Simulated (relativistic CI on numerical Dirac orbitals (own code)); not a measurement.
## Sensitivity of the levels of Og64+ to α and to the nuclear radius

These numbers are calculated, not measured: Dirac-Coulomb-Breit CI, KLI orbitals optimised for each configuration, derivatives by finite differences, unscaled Slater integrals, QED left out (own radial code, finite nucleus).

Configurations in the expansion (outside the closed core [Ar] 3d10 4p6 4d10): 4s²4f⁸, 4s4f⁹, 4f¹⁰. Levels of other configurations are missing.

With x = (α/α₀)² − 1 an excitation energy changes as ω = ω₀ + qx; K = 2q/ω₀ is the relative enhancement. Terms are leading LS components, so labels can repeat. The field-shift factor is F = δν/δ⟨r²⟩ for the transition from the lowest level.

Lowest level 4s²4f⁸ ³H6.

```
      Level  ω₀ (cm⁻¹)  q (cm⁻¹)      K  F (GHz/fm²)
 4s²4f⁸ ³F4      18224      1490  0.164         1.88
 4s²4f⁸ ³P2      88263     13610  0.308         15.2
 4s²4f⁸ ³P0     197292     47560  0.482         42.8
 4s²4f⁸ ⁷F6     385204    398600   2.07          243
 4s²4f⁸ ⁵G5     385258    409400   2.13          247
 4s²4f⁸ ⁵F3     406255    411600   2.03          250
4s²4f⁸ ³M10     425563    376100   1.77          241
 4s²4f⁸ ⁵D4     427655    399000   1.87          247
 4s²4f⁸ ³I7     438923    389100   1.77          245
 4s²4f⁸ ⁵D1     450330    422000   1.87          260
 4s²4f⁸ ³K8     461093    386900   1.68          248
 4s²4f⁸ ³L9     470365    381700   1.62          248
 4s²4f⁸ ³G5     470458    395800   1.68          251
```

At this charge energies of transitions that change n are usually good to better than 1 %, and those within a shell (Δn = 0) to a few per cent.
